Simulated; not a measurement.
Harmonic frequencies (cm⁻¹) at PBE0-D4/def2-TZVP from the program: 42, 71, 79, 150, 171, 213, 262, 432, 530, 628, 637, 722, 728, 765, 851, 909, 945, 963, 975, 1129, 1382, 1774, 2240, 2247, 2257, 2261, 2864.

Each molecule was computed in one conformer, which needn't be the lowest.

(1) Which molecule is it?
A. `O=C[SiH](Cl)O[SiH3]`
B. `[SiH3]C(Cl)I`
C. `O=C([SiH3])[SiH](O)Cl`
D. `O=CS[SiH3]`

Answers

(1) A.

Wall-clock times of runs on species here: PBE0-D4/def2-TZVP vibrational analysis (4 runs), 1.9 to 3.9 min each. They ran on 2 to 4 threads of Arm Neoverse V1 or virtual AMD Turin (where recorded). Some shared hosts; development build.
